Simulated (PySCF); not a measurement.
All values below come from B3LYP-D3(BJ)/def2-TZVP // BP86-D3(BJ)/def2-SVP (PySCF). All species are isolated molecules in the gas phase. B3LYP has the VWN-RPA correlation part, as in Gaussian. 

Reference species: [Nb(Cl)4(CH3)] (neutral, multiplicity 1).

```
Property                                                        Value
------------------------------------------------------------  -------
charge on the central atom (Mulliken)                          1.15 e
mean distance from the central atom to its bonded neighbours  2.284 Å
coordination number                                                 5
```

Changed species: [Nb(Cl)5] (0 of 5 Cl replaced by CH3; the reference has 1 of 5 Cl replaced by CH3).

**Question.** What does the change do to the charge on the central atom (Mulliken), mean distance from the central atom to its bonded neighbours and coordination number?

**Answer.** the charge on the central atom (Mulliken) rises by 0.12 e, to 1.27 e; the mean distance from the central atom to its bonded neighbours increases by 0.025 Å, to 2.309 Å; the coordination number is nearly the same.
